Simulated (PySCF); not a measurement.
Compound: C₃HIO.
Atom-mapped SMILES: `[O:1]=[c:2]1[cH:3][c:4]1[I:5]` (hydrogens: H6 on C3)

Level of theory: PySCF 2.14.0, PBE0-D3(BJ)/def2-SVP geometry optimisation, gas phase, def2 core potentials past Kr.

Problem. What internal coordinates does the optimisation give?

Solution. 
| bond | length (bohr) |
| --- | --- |
| O1=C2 | 2.252 |
| C2–C3 | 2.719 |
| C3–C4 | 2.540 |
| C4–I5 | 3.900 |
| C2–C4 | 2.720 |
| C3–H6 | 2.064 |

A selection of angles:
| angle | degrees |
| --- | --- |
| O1–C2–C3 | 151.6 |
| O1–C2–C4 | 152.7 |
| C3–C2–C4 | 55.7 |
| C2–C3–C4 | 62.2 |
| C2–C3–H6 | 151.8 |
| C4–C3–H6 | 146.0 |
| C3–C4–I5 | 143.1 |
| C2–C4–C3 | 62.1 |
| C2–C4–I5 | 154.7 |

The 3 C–C bonds span 1.344 Å (C3–C4, drawn aromatic) to 1.439 Å (C2–C4, drawn aromatic), a spread of 0.095 Å. The 5 heavy atoms lie in one plane (0.000 Å rms). The 3-membered ring C2–C3–C4 has internal angles of 55.7° to 62.2°.

Point group: Cs (every atom within 0.08 Å of its image). PBE0-D3(BJ)/def2-SVP frequencies: not computed here.

The PBE0-D3(BJ)/def2-SVP geometry optimisation behind this (6 atoms in its input) needed 19 s on one thread of AMD EPYC 9R45, with a peak memory of 0.39 GiB. The host was shared with other jobs.
